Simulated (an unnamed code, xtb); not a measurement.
C3H11NSSi2: 7 structures ranked

7 gas-phase structures of C3H11NSSi2, from a drawn sample of its isomers (lower ones may exist). Each was relaxed with GFN2-xTB; where two conformers were screened, the lower at r2SCAN-D4/def2-SVP is listed:

A. `C[Si@@H]1CCN[SiH2]S1`, a singlet
B. `N[SiH2]S[SiH2]C1CC1`, a singlet
C. `CS[Si@@H]1C[SiH2]CN1`, a singlet
D. `CS[Si@@H]1NCC[SiH2]1`, a singlet
E. `C=C(C)S[SiH2]N[SiH3]`, a singlet
F. `C=C[SiH2]S[SiH2]NC`, a singlet
G. `CN1C[SiH2]S[SiH2]C1`, a singlet

Task: Make a reasoned guess at their ranking by r2SCAN-D4/def2-SVP single-point energy.

Result: Calculated order at r2SCAN-D4/def2-SVP: A (0.0), C (24.0), B (29.4), G (36.3), F (36.3), D (36.7), E (39.7) kcal/mol. Less than 1 kcal/mol parts G and F; F and D, so the order within those pairs means little.

Energies above the lowest of each column, in kcal/mol; the last columns are at B3LYP/def2-SVP geometries and were run for some of them only (a dash: not run or not comparable):

| structure | GFN2-xTB | HF/STO-3G | r2SCAN-D4/def2-SVP | B3LYP/def2-SVP | CCSD(T)/def2-SVP + ΔMP2/def2-TZVPP |
| --- | --- | --- | --- | --- | --- |
| A | 0.0 | 0.0 | 0.0 | 0.0 | 0.0 |
| C | 28.7 | 16.3 | 24.0 | 21.8 | 22.6 |
| B | 17.4 | 50.9 | 29.4 | – | – |
| G | 17.3 | 24.1 | 36.3 | – | – |
| F | 27.2 | 60.0 | 36.3 | – | – |
| D | 29.5 | 27.6 | 36.7 | – | – |
| E | 14.1 | 60.6 | 39.7 | – | – |

Every level run on A puts it lowest or level with the lowest. Some further structures that were screened fall inside this span and aren't listed. Flexible structures stand in one conformer each, not always the lowest. Frequencies (GFN2-xTB) were run for A, C alone. ΔMP2 is the change of the MP2 energy from the smaller to the larger basis.

Over these structures GFN2-xTB departs from r2SCAN-D4/def2-SVP by 7.8 kcal/mol on average once a common shift is removed. The r2SCAN-D4/def2-SVP energy: about 3.3 s on a shared host (unnamed code).

Hardware used for the timed runs behind this: 4 threads of Arm Neoverse V1. The machines were shared, and the unnamed code was a development build.
